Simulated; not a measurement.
`B[SiH](F)CC` + NH₃ → `B[SiH](N)F` + `CC`  (ligand exchange at the Si–C bond)

Calculated with an electronic-structure code (gas phase, PBE0-D4/def2-TZVP geometries, no zero-point term in ΔE). CCSD(T)/CBS is the MP2 limit (def2-TZVPP, def2-QZVPP) plus CCSD(T) − MP2 in def2-TZVPP, frozen cores. This one scheme is used for every species. Functionals use def2-TZVPP. B3LYP here is the variant with VWN-RPA as its local correlation; programs differ in this. One conformer a species, not always the lowest.

`B[SiH](F)CC`:

Z-matrix (Å, degrees):
```
Si
F 1 1.613
C 1 1.872 2 107.9
B 1 2.004 2 112.1 3 -124.5
H 1 1.495 2 106.0 3 117.0
C 3 1.527 1 113.4 2 55.2
H 3 1.096 1 108.8 2 -68.1
H 3 1.096 1 107.2 2 177.7
H 4 1.198 1 118.9 2 -179.5
H 4 1.195 1 123.9 2 0.3
H 6 1.093 3 111.3 1 60.3
H 6 1.093 3 111.4 1 -179.6
H 6 1.092 3 111.3 1 -59.5
```

NH₃:

Z-matrix (Å, degrees):
```
N
H 1 1.013
H 1 1.013 2 107.1
H 1 1.013 2 107.1 3 -114.5
```

`B[SiH](N)F`:

```xyz
9

B     1.050   -1.065    0.622
Si   -0.444    0.262    0.449
N    -0.386    0.842   -1.151
F    -1.807   -0.511    0.833
H     1.914   -0.988    1.445
H     1.121   -1.972   -0.156
H    -0.423    1.465    1.318
H    -0.757    1.738   -1.420
H    -0.266    0.229   -1.940
```

`CC`:

Cartesian coordinates in Å:
```
C 0.489 -0.060 -0.577
C -0.489 0.060 0.577
H 1.523 0.034 -0.236
H 0.397 -1.026 -1.080
H 0.320 0.717 -1.327
H -1.523 -0.034 0.236
H -0.397 1.026 1.080
H -0.320 -0.717 1.327
```

Task: Is it downhill or uphill in electronic energy at CCSD(T)/CBS, and by how much? (An estimate is asked.)

Result: the program gave: Downhill: ΔE = -17.1 kcal/mol.

Task: What do these levels give: B3LYP, HF/def2-QZVPP, SCS-MP2/def2-QZVPP, HF/CBS(def2), MP2/CBS(def2), CCSD/CBS(def2)? (Estimate.)

Result: Computed: B3LYP -19.0, HF/def2-QZVPP -20.8, SCS-MP2/def2-QZVPP -18.2, HF/CBS(def2) -20.8, MP2/CBS(def2) -17.6, CCSD/CBS(def2) -17.6 kcal/mol.

Largest T1 diagnostic among the species: 0.012.

The D4 term adds +1.1 kcal/mol with B3LYP and +0.7 kcal/mol with PBE0; it sums over pairs of atoms, weighted by their polarisabilities, and B3LYP, whose exchange is more repulsive, gets the larger term. In def2-TZVPP, CCSD(T) changes the Hartree–Fock value by +3.6 kcal/mol (the triples alone add +0.5 kcal/mol) and MP2 changes it by +3.1 kcal/mol.

Wall-clock times of runs on species here (4 to 13 atoms): PBE0-D4/def2-TZVPP single point (4 runs), 0.46 to 2.7 s each on 2 to 4 threads; PBE0-D4/def2-TZVP relaxation (4 runs), 2.4 to 39 s each on 2 to 4 threads; MP2/def2-QZVPP single point (2 runs), 16 to 23 s each on 2 to 4 threads; PBE0-D4/def2-TZVP vibrational analysis (3 runs), 7.5 to 87 s each on 2 threads; CCSD(T)/def2-TZVPP single point (4 runs), 1.6 s to 3.1 min each on 2 to 4 threads; CCSD(T)/def2-QZVPP single point (2 runs), 10 s to 4.8 min each on 2 threads. They ran on various AMD EPYC, Arm Neoverse and Intel Xeon processors (where recorded). Some hosts were shared with other jobs. The program was a development build.
